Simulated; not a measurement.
One change: `CCCCS` becomes `CCC[SiH2]O`.

PBE0-D4/def2-TZVP geometries, multiplicity 1. Each molecule was computed in one conformer, which needn't be the lowest.

| property | `CCCCS` |
| --- | --- |
| HOMO–LUMO gap (PBE/def2-TZVPP) / eV | 5.08 |
| HOMO energy (PBE/def2-TZVPP) / eV | -5.46 |
| HOMO energy (PBE0/def2-TZVPP) / eV | -6.71 |
| HOMO–LUMO gap (PBE0/def2-TZVPP) / eV | 7.25 |
| size of the dipole moment (PBE/def2-TZVPP) / D | 1.74 |
| size of the dipole moment (ωB97M-V/def2-TZVPP) / D | 1.71 |

Task: Give the same properties after the change, and the shifts. (Best estimate.)

Result: the program gave:
| property | `CCC[SiH2]O` | shift |
| --- | --- | --- |
| HOMO–LUMO gap (PBE/def2-TZVPP) / eV | 5.98 | 0.90 |
| HOMO energy (PBE/def2-TZVPP) / eV | -6.62 | -1.16 |
| HOMO energy (PBE0/def2-TZVPP) / eV | -7.98 | -1.27 |
| HOMO–LUMO gap (PBE0/def2-TZVPP) / eV | 8.21 | 0.96 |
| size of the dipole moment (PBE/def2-TZVPP) / D | 1.68 | -0.06 |
| size of the dipole moment (ωB97M-V/def2-TZVPP) / D | 1.71 | 0.00 |

With PBE0 the HOMO falls by 1.27 eV and the LUMO falls by 0.31 eV, so the gap widens by about 0.96 eV. PBE moves the HOMO by -1.16 eV and ωB97M-V by -1.28 eV. Dipoles are sizes alone; their direction can turn.

Positive LUMOs are unbound, so they and the gaps depend on the basis.

Wall times of runs on species here (15 atoms): PBE0-D4/def2-TZVPP single point (2 runs), 3.5 to 4.6 s each; B97M-V/def2-TZVPP single point, 15 s; PBE0-D4/def2-TZVP relaxation (2 runs), 26 to 35 s each; PBE0-D4/def2-TZVP vibrational analysis, 4.7 min. They ran on 4 threads of AMD EPYC 7B13 or Arm Neoverse V1. The hosts were shared, so the times are rough. The program was a development build.
